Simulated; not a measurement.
The numbers below are computed, except where a source is named.
Zr33+, configuration [He] 2s2 2p3. Code: a radial shooting solver on a logarithmic mesh with Libxc functionals. Model: Dirac Kohn-Sham, RPBE, spin-unpolarised, spherical densities, finite nucleus; open shells fill j = l - 1/2 first; Fermi nuclear charge, rms radius 4.2694 fm.

Radial electron density D(r) = 4 pi r^2 rho(r):

r (bohr)  D(r) (e/bohr)
0.001845          2.107
0.002236          2.948
0.002709          4.097
0.003283          5.650
0.003977          7.715
0.004819          10.41
0.005839          13.85
0.007075          18.11
0.008573          23.19
0.01039           28.95
0.01259           35.05
0.01525           40.91
0.01848           45.68
0.02239           48.41
0.02691           48.36
0.03261           45.29
0.03951           39.83
0.04788           33.76
0.05801           29.45
0.07029           28.67
0.08517           31.25
0.1032            34.57
0.125             34.86
0.1515            29.82
0.1836            20.61
0.2224            11.01
0.2695            4.335
0.3266            1.186
0.3957           0.2088
0.4794          0.02160

D(r) has 2 maxima, at r = 0.0245, 0.115 bohr, and minima at 0.0665 bohr, inside which lie 2.28 electrons.

Time and hardware: the run behind this took 0.03 s of wall time on one thread (processor not recorded).
